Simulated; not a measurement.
Results of a calculation; reference values are marked as such.
The polonium ion Po71+, 13 electrons, occupied as [Ne] 3s2 3p1 (the NIST ground configuration). Code: a radial shooting solver on a logarithmic mesh with Libxc functionals. Model: non-relativistic Kohn-Sham, LDA (Slater exchange, Perdew-Wang correlation), spin-unpolarised, spherical densities, point nucleus; relativity is left out, which matters for an element this heavy.

Radial electron density D(r) = 4 pi r^2 rho(r):

r (bohr),D(r) (e/bohr)
0.0005973,1.729
0.0006681,2.138
0.0007413,2.600
0.0008291,3.205
0.00092,3.887
0.001029,4.774
0.001142,5.768
0.001277,7.054
0.001417,8.483
0.001585,10.32
0.001773,12.51
0.001967,14.90
0.0022,17.93
0.002442,21.20
0.002731,25.26
0.00303,29.58
0.003389,34.84
0.003761,40.31
0.004207,46.80
0.004705,53.86
0.005221,60.84
0.005839,68.65
0.006479,75.97
0.007247,83.68
0.008042,90.35
0.008995,96.66
0.009981,101.4
0.01116,104.8
0.01249,106.4
0.01385,106.1
0.0155,104.1
0.0172,100.9
0.01923,96.83
0.02134,93.31
0.02387,90.87
0.02649,90.73
0.02963,93.54
0.03314,99.52
0.03677,107.3
0.04113,116.4
0.04563,123.7
0.05104,127.7
0.05664,126.2
0.06335,117.8
0.07029,104.1
0.07862,85.28
0.08794,65.50
0.09758,49.46
0.1091,37.10
0.1211,30.67
0.1355,27.85
0.1503,26.77
0.1681,24.90
0.1865,21.42
0.2086,16.08
0.2334,10.39
0.259,5.973
0.2896,2.763
0.3214,1.133
0.3595,0.3525
0.3989,0.09657
0.4461,0.01865
0.495,0.003134
0.5537,0.0003385

D(r) has 2 maxima, at r = 0.0129, 0.0523 bohr, and minima at 0.0252 bohr, inside which lie 2.05 electrons.

Time and hardware: the calculation behind this took 0.04 s (wall time) on one thread (processor not recorded).
